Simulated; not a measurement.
Isoelectronic series with 15 electrons, all held in the configuration [Ne] 3s2 3p3, which need not be the ground one along the series. Method: Dirac Kohn-Sham, LDA (Slater exchange, Perdew-Wang correlation), spin-unpolarised, spherical densities, finite nucleus; open shells are shared between the two j in proportion to 2j + 1; Fermi nuclear charge, rms radius of each element as measured or else 0.836 A^(1/3) + 0.57 fm; computed with a radial shooting solver on a logarithmic mesh with Libxc functionals. Total energies (hartree) and mean radii <r> (bohr):

[
 {"ion": "P", "E (hartree)": "-340.78888", "3p3/2": "2.376", "3p1/2": "2.366", "3s1/2": "1.893"},
 {"ion": "Ca5+", "E (hartree)": "-670.42858", "3p3/2": "1.121", "3p1/2": "1.115", "3s1/2": "1.071"},
 {"ion": "Mn10+", "E (hartree)": "-1116.97320", "3p3/2": "0.7604", "3p1/2": "0.7552", "3s1/2": "0.7551"},
 {"ion": "Zn15+", "E (hartree)": "-1681.88354", "3p3/2": "0.5785", "3p1/2": "0.5730", "3s1/2": "0.5841"},
 {"ion": "Br20+", "E (hartree)": "-2367.28381", "3p3/2": "0.4675", "3p1/2": "0.4614", "3s1/2": "0.4759"},
 {"ion": "Zr25+", "E (hartree)": "-3175.86926", "3p3/2": "0.3922", "3p1/2": "0.3856", "3s1/2": "0.4009"},
 {"ion": "Rh30+", "E (hartree)": "-4110.93528", "3p3/2": "0.3377", "3p1/2": "0.3305", "3s1/2": "0.3456"},
 {"ion": "Sn35+", "E (hartree)": "-5176.46330", "3p3/2": "0.2964", "3p1/2": "0.2885", "3s1/2": "0.3030"},
 {"ion": "Cs40+", "E (hartree)": "-6377.2093", "3p3/2": "0.2639", "3p1/2": "0.2553", "3s1/2": "0.2692"},
 {"ion": "Nd45+", "E (hartree)": "-7718.8488", "3p3/2": "0.2376", "3p1/2": "0.2283", "3s1/2": "0.2415"},
 {"ion": "Tb50+", "E (hartree)": "-9208.1194", "3p3/2": "0.2160", "3p1/2": "0.2059", "3s1/2": "0.2184"},
 {"ion": "Yb55+", "E (hartree)": "-10853.0216", "3p3/2": "0.1978", "3p1/2": "0.1869", "3s1/2": "0.1987"},
 {"ion": "Re60+", "E (hartree)": "-12663.3513", "3p3/2": "0.1822", "3p1/2": "0.1706", "3s1/2": "0.1818"},
 {"ion": "Hg65+", "E (hartree)": "-14650.6536", "3p3/2": "0.1688", "3p1/2": "0.1563", "3s1/2": "0.1670"},
 {"ion": "At70+", "E (hartree)": "-16829.1443", "3p3/2": "0.1571", "3p1/2": "0.1436", "3s1/2": "0.1538"},
 {"ion": "Th75+", "E (hartree)": "-19215.5747", "3p3/2": "0.1468", "3p1/2": "0.1323", "3s1/2": "0.1421"},
 {"ion": "Am80+", "E (hartree)": "-21832.1595", "3p3/2": "0.1377", "3p1/2": "0.1221", "3s1/2": "0.1314"},
 {"ion": "Fm85+", "E (hartree)": "-24706.8997", "3p3/2": "0.1294", "3p1/2": "0.1127", "3s1/2": "0.1217"},
 {"ion": "Db90+", "E (hartree)": "-27872.9880", "3p3/2": "0.1220", "3p1/2": "0.1040", "3s1/2": "0.1127"},
 {"ion": "Ds95+", "E (hartree)": "-31375.5644", "3p3/2": "0.1153", "3p1/2": "0.09594", "3s1/2": "0.1044"}
]

Timing: 20 timed runs behind this needed 0.06 to 2.8 s of wall time each (median 0.06 s), on one thread of Arm Neoverse V2. The hosts were shared, so the times are rough.
